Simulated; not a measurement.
Bk+, configuration [Rn] 5f8.5 6d0.5 7s0.5 7p0.5 (fractional occupations, a model configuration).

Method: scalar-relativistic Kohn-Sham, PBE, spin-polarised, spherical densities, point nucleus; open shells are filled with parallel spins first (spin-orbit coupling, left out, can overturn this in heavy ions); computed with a radial shooting solver on a logarithmic mesh with Libxc functionals.

Energy parts (eV):
part                       energy
total                  -872865.92
kinetic                1054370.78
electron-nucleus      -2234489.89
Hartree                 321405.49
exchange-correlation    -14152.30

Orbitals (lengths in bohr, moments of r in powers of bohr):
orbital,occ.,eigenvalue (eV),<r^4>,<r>
1s up,1,-132381.4,1.460e-07,0.01257
1s down,1,-132381.4,1.460e-07,0.01257
2s up,1,-25272.66,0.00001947,0.05275
2s down,1,-25272.63,0.00001947,0.05275
2p up,3,-20548.24,0.00001887,0.05000
2p down,3,-20548.21,0.00001887,0.05000
3s up,1,-6494.650,0.0006856,0.1363
3s down,1,-6493.976,0.0006855,0.1363
3p up,3,-5200.940,0.0008570,0.1420
3p down,3,-5200.226,0.0008569,0.1419
3d up,5,-4177.254,0.0006668,0.1295
3d down,5,-4176.690,0.0006666,0.1295
4s up,1,-1711.760,0.01348,0.2935
4s down,1,-1711.323,0.01348,0.2935
4p up,3,-1290.548,0.01932,0.3188
4p down,3,-1290.188,0.01931,0.3188
4d up,5,-901.0218,0.02390,0.3298
4d down,5,-900.6193,0.02387,0.3298
4f up,7,-499.7526,0.02530,0.3215
4f down,7,-499.1057,0.02523,0.3214
5s up,1,-396.1582,0.2277,0.6012
5s down,1,-394.0621,0.2259,0.6000
5p up,3,-263.0638,0.3834,0.6803
5p down,3,-260.3442,0.3800,0.6786
5d up,5,-132.2684,0.7525,0.7895
5d down,5,-129.0261,0.7482,0.7876
5f up,7,-14.0489,6.916,1.194
5f down,1.5,-10.7961,8.426,1.226
6s up,1,-64.7648,5.431,1.318
6s down,1,-61.6544,5.610,1.328
6p up,3,-33.3546,14.42,1.656
6p down,3,-30.9317,15.26,1.676
6d up,0.5,-8.3120,157.5,2.819
6d down,0,-6.7814,170.2,2.881
7s up,0.5,-10.6108,276.4,3.488
7s down,0,-9.2381,278.9,3.504
7p up,0.5,-6.0429,986.2,4.785

The highest occupied level is 7p up at -6.043 eV. The configuration is held as typed, so some empty levels lie below it. Spin moment in Bohr magnetons: 7. Summed over all electrons, <r^2> = 77.34 bohr^2, which gives a Langevin (diamagnetic) susceptibility term of -61.3 x 10^-6 cm^3/mol.

Time and hardware: the run behind this took 0.36 s on one thread (processor not recorded).
